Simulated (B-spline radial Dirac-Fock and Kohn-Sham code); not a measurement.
# The L2-M45M45 Auger spectrum of Lr⁷⁺

System: lawrencium as Lr⁷⁺, configuration [Rn] 5f10.

The computed values come from a B-spline atomic structure program: Dirac-Fock energy differences between relaxed states, corrected for Breit and QED terms. The two-hole levels come from diagonalising the Coulomb interaction among the jj configurations; intensities are independent-particle Coulomb rates. Kinetic energies are from the vacuum level. No correlation. Open outer shells are spectators and are not coupled to the holes.

```
kinetic energy (eV)  J  leading jj holes (weight)  leading LS term (weight)  intensity (%)
            18464.7  0                M4M4 (1.00)                ³P0 (0.56)            1.6
            18499.6  2                M4M4 (1.00)                ³F2 (0.65)           18.1
            18786.7  4                M4M5 (1.00)                ¹G4 (0.83)           67.3
            18787.8  1                M4M5 (1.00)                ³P1 (1.00)            1.0
            18794.4  2                M4M5 (1.00)                ³P2 (0.51)            1.3
            18808.7  3                M4M5 (1.00)                ³F3 (1.00)            8.3
            19062.9  0                M5M5 (1.00)                ¹S0 (0.56)            0.1
            19092.9  2                M5M5 (1.00)                ¹D2 (0.48)            1.5
            19105.3  4                M5M5 (1.00)                ³F4 (0.83)            0.8
```

The strongest line, by its leading LS label ¹G4, lies at 18786.7 eV. The mean weight of the leading component is 1.00 in jj and 0.71 in LS coupling, so jj labels describe these levels better.

Run: 41 s of CPU time on 1 thread of Intel(R) Xeon(R) 6975P-C (shared host), peak memory 0.63 GiB.
